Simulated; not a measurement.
Species: Al4+. Configuration: [He] 2s2 2p5. All-electron calculation, non-relativistic Kohn-Sham, SCAN, spin-polarised, spherical densities, point nucleus; open shells are filled with parallel spins first; meta-GGA in the generalised Kohn-Sham scheme. Program: a radial shooting solver on a logarithmic mesh with Libxc functionals.

Normalised radial functions P(r) = r R(r), r in bohr:

```
   r/bohr * 1s up (the largest magnitude, 2.59, reaches the edge; | marks zero)
  0.01153 |                  *
  0.01408 |                      *
   0.0172 |                          *
    0.021 |                              *
  0.02565 |                                  *
  0.03133 |                                       *
  0.03827 |                                            *
  0.04674 |                                                *
  0.05709 |                                                    *
  0.06973 |                                                      *
  0.08517 |                                                      *
    0.104 |                                                    *
   0.1271 |                                               *
   0.1552 |                                         *
   0.1895 |                                *
   0.2315 |                       *
   0.2828 |               *
   0.3454 |        *
   0.4218 |    *
   0.5152 | *
   0.6293 |*
   0.7686 *
   0.9388 *
    1.147 *
    1.401 *
    1.711 *
    2.089 *
```

1s up: eigenvalue -1598.2 eV, 0 radial nodes, <r> = 0.121 bohr, 90 % of the charge inside 0.215 bohr.

The run behind this took 0.09 s of wall time on one thread of Intel Xeon Platinum 8488C. The host was shared with other jobs, which can slow a run.
